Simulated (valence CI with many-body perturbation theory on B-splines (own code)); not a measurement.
**Cm⁵⁵⁺: input, log and results**

Computed by valence CI with perturbative core correlation (CI+MBPT): five valence electrons over a frozen Dirac-Fock core [Kr], radial functions for each j: 7 s, 7 p, 8 d, 6 f, 4 g, 1 h, with the one-electron correlation potential Σ1 (screened to all orders), the two-electron term Σ2, the three-electron term Σ3, Breit, model QED; selected single and double excitations, second order for the rest, scaled by the run's own slope (own B-spline code, finite nucleus).

Command, and the settings that its task file holds:

```sh
python run_cv.py task.json out
```

```
atom Cm  Z=96  mass_number=247  rms_radius_fm=5.8153
core [Kr]
valence 4d5
avg = 1
basis = M
beyond = 1
breit = 1
cap = 32000
capref = 2200
cscale = 1
de = 0.0
dress = 0
eps = 2e-08
extrap = 1
h = 0.27
hh = 1
l2 = 3
lcore = 6
maxit = 60
n2 = 5
natural = 1
nlev = 190
nno = [4, 4, 5, 4, 3, 1]
nroot = 40
nsp = [3, 3, 3, 2, 1, 0]
pt2 = 1
qed = 1
rpa = 1
s1 = 1
s2 = 1
s3 = 1
screen = 1
tol = 2e-05
whole = 1
```

It took 6.5 min on 1 thread of Intel(R) Xeon(R) Processor @ 2.30GHz, on a shared host.

Log. The first blocks belong to the next ion, which gives the ionisation energy. Fields: 2J, parity (1 odd), roots, reference size, generating configurations, candidates as configurations/state functions, variational space P, stored matrix elements, Davidson steps; e2 is the range of second-order energies in hartree. The first line gives the box (bohr), its intervals, the orbitals and the steps of their self-consistent field. Window is the range of levels sought, series limit the energy at which the first omitted orbital would enter, core excitation an estimate of the first excitation out of the core, left out the lowest levels not solved, and shifts from estimates the range by which levels moved from their first estimate, all in cm⁻¹.

```
rmax 2.7 intervals 56 orbitals 59 references ['4d5', '4d4 4f', '4d3 4f2', '4d4 5s', '4d2 4f3'] scf 4 t 0.9
2J=0 par=0 roots 2 ref 26 generators 5 cand 4063/7974 P 1350/2529 nnz 1.2e+06 it 5
2J=0 par=0 roots 2 ref 26 generators 9 cand 7364/18334 P 1954/3950 nnz 2.5e+06 it 4
   second order: generators 11 cand 9017/23090 e2 -0.00003 -0.00001
reference levels 1532, estimated 354, window 3186135 1/cm; series limit 16777097, core excitation 1991334
2J=5 par=0 roots 10 ref 183 generators 13 cand 12990/429603 P 458/6387 nnz 8.8e+06 it 5
2J=5 par=0 roots 10 ref 183 generators 16 cand 12732/425882 P 1995/27508 nnz 1.3e+08 it 7
   second order: generators 18 cand 13553/484781 e2 -0.00076 -0.00043
2J=7 par=0 roots 7 ref 192 generators 9 cand 12980/478249 P 360/6378 nnz 1e+07 it 4
2J=7 par=0 roots 7 ref 192 generators 11 cand 12776/474527 P 1512/25154 nnz 1.3e+08 it 6
   second order: generators 13 cand 13196/536197 e2 -0.00098 -0.00068
2J=3 par=0 roots 7 ref 141 generators 10 cand 12937/324934 P 512/6393 nnz 9.2e+06 it 5
2J=3 par=0 roots 7 ref 141 generators 11 cand 12648/321180 P 2236/26666 nnz 1.3e+08 it 7
   second order: generators 17 cand 15539/418361 e2 -0.00038 -0.00025
2J=11 par=0 roots 3 ref 150 generators 7 cand 12646/423804 P 499/6390 nnz 9.8e+06 it 4
2J=11 par=0 roots 3 ref 150 generators 10 cand 12360/420032 P 1970/25695 nnz 1.3e+08 it 6
   second order: generators 12 cand 10889/400727 e2 -0.00032 -0.00028
2J=9 par=0 roots 5 ref 181 generators 9 cand 12869/472675 P 402/6386 nnz 1e+07 it 5
2J=9 par=0 roots 5 ref 181 generators 10 cand 12636/468967 P 1630/25473 nnz 1.3e+08 it 8
   second order: generators 13 cand 13766/550562 e2 -0.00081 -0.00050
2J=1 par=0 roots 4 ref 77 generators 9 cand 12673/174248 P 917/6394 nnz 8.8e+06 it 5
2J=1 par=0 roots 4 ref 77 generators 12 cand 12104/170430 P 2907/21410 nnz 6.4e+07 it 5
   second order: generators 13 cand 11686/181259 e2 -0.00012 -0.00007
2J=13 par=0 roots 1 ref 112 generators 2 cand 7173/242216 P 553/6380 nnz 1.2e+07 it 4
2J=13 par=0 roots 1 ref 112 generators 5 cand 10904/336722 P 1632/19713 nnz 8.5e+07 it 5
   second order: generators 6 cand 9825/323389 e2 -0.00014 -0.00014
2J=5 par=1 roots 10 ref 61 generators 9 cand 10600/267752 P 347/6392 nnz 6.9e+06 it 9
2J=5 par=1 roots 10 ref 61 generators 13 cand 14414/460753 P 1695/31777 nnz 1.3e+08 it 9
   second order: generators 18 cand 19902/792293 e2 -0.00383 -0.00073
2J=7 par=1 roots 10 ref 63 generators 8 cand 10564/342458 P 322/6393 nnz 6.9e+06 it 8
...
2J=13 par=1 roots 4 ref 28 generators 10 cand 13582/373795 P 2009/30891 nnz 1.3e+08 it 6
   second order: generators 15 cand 19687/774997 e2 -0.00183 -0.00088
2J=1 par=1 roots 5 ref 27 generators 6 cand 7898/88037 P 669/6392 nnz 6.1e+06 it 9
2J=1 par=1 roots 5 ref 27 generators 11 cand 13907/184599 P 3147/31974 nnz 1.2e+08 it 9
   second order: generators 19 cand 22648/401423 e2 -0.00064 -0.00022
2J=15 par=1 roots 2 ref 15 generators 6 cand 10849/237844 P 529/6399 nnz 7e+06 it 5
2J=15 par=1 roots 2 ref 15 generators 6 cand 10516/233922 P 2267/31501 nnz 1.4e+08 it 5
   second order: generators 11 cand 11782/284124 e2 -0.00082 -0.00054
left out: unestimated 4591163, estimated 3453415, shifts from estimates -711 to 88
operators 3.5
```

The Davidson iterations converged.

The last digits are not significant, and no measured levels were compared; by estimate large intervals hold to a few tenths of a per cent, small ones and those within an open d or f shell to about a per cent. Excitations out of the core, of the other parity, are not computed and may begin above about 198 eV (a cautious bound); beyond it only levels of the ground parity were kept, without lifetimes.

```yaml
Valence_energy: -658.3499 hartree
Ionisation_energy: "3361.6 eV (NIST: 3360 ± 5 eV (theoretical))"
Reference_configurations_for_the_orbitals: 4d5, 4d4 4f, 4d3 4f2, 4d4 5s, 4d2 4f3
Radial_orbitals: 59
Box_radius: 2.667 bohr
Largest_variational_space: 31974
Lowest_levels: (4d3/2^4 4d5/2) J=5/2 0, (4d3/2^3 4d5/2^2) J=5/2 [a] 514670, (4d3/2^3 4d5/2^2) J=7/2 [a] 566080, (4d3/2^3 4d5/2^2) J=3/2 [a] 574220, (4d3/2^3 4d5/2^2) J=11/2 576710, (4d3/2^3 4d5/2^2) J=9/2 599560, (4d3/2^3 4d5/2^2) J=5/2 [b] 616980, (4d3/2^3 4d5/2^2) J=7/2 [b] 634740, (4d3/2^3 4d5/2^2) J=1/2 637380, (4d3/2^3 4d5/2^2) J=3/2 [b] 719470, (4d3/2^2 4d5/2^3) J=5/2 [a] 1074300, (4d3/2^2 4d5/2^3) J=7/2 [a] 1116500, (4d3/2^2 4d5/2^3) J=11/2 1122500, (4d3/2^2 4d5/2^3) J=9/2 [a] 1129300 cm⁻¹
```

Levels are named by their leading jj configuration (3d3/2^4 stands for four electrons in 3d with j = 3/2), which in mixed levels can hold well under half, so a name can repeat and another be missing. Letters in brackets count levels of one name in rising energy.
